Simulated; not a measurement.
Total energies of Au(CO)Me (C2H3AuO) from the program at PBE-D4/def2-TZVPD, gas phase (1 Eh = 27.2114 eV = 2625.5 kJ/mol). The reference geometry is relaxed at PBE0-D4/def2-SVP.

```xyz
7

Au    0.004   -0.474    0.393
C     0.009   -1.983    1.650
O     0.010   -2.853    2.374
C    -0.004    1.100   -0.915
H     0.036    0.746   -1.958
H     0.863    1.759   -0.746
H    -0.918    1.705   -0.798
```

```csv
state,geometry,energy (Eh)
charge 0 singlet,reference,-288.93285
charge -1 doublet,reference,-288.93150
free Au atom (doublet),–,-135.74601
free C atom (triplet),–,-37.79605
free O atom (triplet),–,-75.01069
free H atom (doublet),–,-0.49962
```

In the def2 sets Au takes a core potential; there is no spin–orbit coupling.

**Question.** Work out the vertical electron affinity, to the doublet.

**Answer.** E(charge 0 singlet) − E(charge -1 doublet) = -288.93285 − (-288.93150) = -0.00135 Eh = -0.04 eV; so near zero that its sign isn't settled.

**Question.** What is the binding energy per atom against free atoms?

**Answer.** Atoms: 1 × (-135.74601) + 2 × (-37.79605) + 1 × (-75.01069) + 3 × (-0.49962) = -287.84766 Eh. Binding: -287.84766 − (-288.93285) = 1.08519 Eh = 29.53 eV, or 4.22 eV for each of 7 atoms (no zero-point energy, no counterpoise term).

At PBE-D4/def2-TZVPD the highest occupied level of the charge -1 doublet lies above zero (up to 2.67 eV). Energy differences put its binding near zero (-0.04 eV; vertical, to the charge 0 singlet, at PBE-D4/def2-TZVPD), which leaves it undecided. At PBE-D4/def2-TZVPD the gap within one spin of the charge -1 doublet nearly closes, so an electron or hole may be smeared out by delocalisation error.

Timing: of two timed runs behind this (PBE-D4/def2-TZVPD single point; inputs of 7 atoms), the shorter took 1.5 s of wall time and the longer 20 s, on 4 threads of Arm Neoverse V2. Launch command: `dft run in.yaml --threads 4 --pin off --events-out ev --progress --plain --max-ram 3916MiB`. The hosts were shared, so the times are rough. The program was a development build.
